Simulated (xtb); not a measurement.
The xtb input:
```
$ xtb mol.xyz --gfn 2 --chrg 1 --opt vtight --json

# file mol.xyz
3

N      1.36326872    -0.34397087    -0.01356771
P      0.01301612     0.04369306    -0.04543975
H     -1.41332823     0.32681096     0.03099970
```

Predict the total energy at the end of the optimisation from GFN2-xTB in xtb 6.7.1.

-5.3763 Eh

Estimate the HOMO-LUMO gap that GFN2-xTB returns for this input.

4.07 eV
